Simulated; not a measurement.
`C[SiH2]P` + `[NH2][Zn][OH]` → `[SiH3]P` + `C[O][Zn][NH2]`  (redistribution)

Gas-phase electronic energies from the program, PBE0-D4/def2-TZVP geometries. CCSD(T)/CBS is the MP2 limit (def2-TZVPP, def2-QZVPP) plus CCSD(T) − MP2 in def2-TZVPP, frozen cores. This one scheme is used for every species. DFT in def2-TZVPP. HSE06 is defined as in plane-wave codes. Scalar relativity is left out up to krypton. One conformer a species, not always the lowest.

```csv
level,ΔE (kcal/mol),difference from CCSD(T)/CBS
PBE-D4,25.1,-1.4
revPBE-D4,24.9,-1.6
r2SCAN0-D4,25.9,-0.6
PBE,24.7,-1.8
HSE06,25.1,-1.4
CAM-B3LYP,23.6,-2.9
CCSD/def2-TZVPP,24.9,-1.6
MP2/def2-QZVPP,28.2,1.7
HF/CBS(def2),21.5,-5.0
MP2/CBS(def2),28.7,2.2
CCSD(T)/CBS,26.5,0
```

What do rigid-rotor, harmonic-oscillator terms from PBE0-D4/def2-TZVP frequencies (298.15 K, 1 bar) make of the CCSD(T)/CBS value? (Best estimate.)

The program gave: ΔZPE = -0.5 kcal/mol, ΔH = +26.0 kcal/mol, ΔS = 8 J/(mol·K), ΔG = +25.4 kcal/mol.

Largest T1 diagnostic among the species: 0.017.

Leaving LDA and LC-ωPBE aside and taking each functional with its dispersion term where it has one, the values, not all of them listed here, spread over 2.5 kcal/mol, from BLYP-D4 to PBE-QIDH. In def2-TZVPP, CCSD(T) changes the Hartree–Fock value by +3.8 kcal/mol (the triples alone add +0.3 kcal/mol) and MP2 changes it by +6.0 kcal/mol. At CCSD(T), def2-SVP lies −8.7 kcal/mol from the extrapolated value and def2-TZVPP −1.3 kcal/mol.

CCSD(T)/CBS has its own doubt, a few kJ/mol, so smaller differences from it don't rank the levels.

Wall times of runs on species here (6 to 10 atoms): CCSD(T)/def2-SVP single point (2 runs), 1.1 to 1.9 s each on 2 threads; PBE0-D4/def2-TZVP vibrational analysis (4 runs), 45 s to 1.9 min each on 2 to 4 threads. They ran on AMD EPYC 9R45 or Arm Neoverse V1 (where recorded). Some hosts were shared, so the times are rough. The program was a development build.
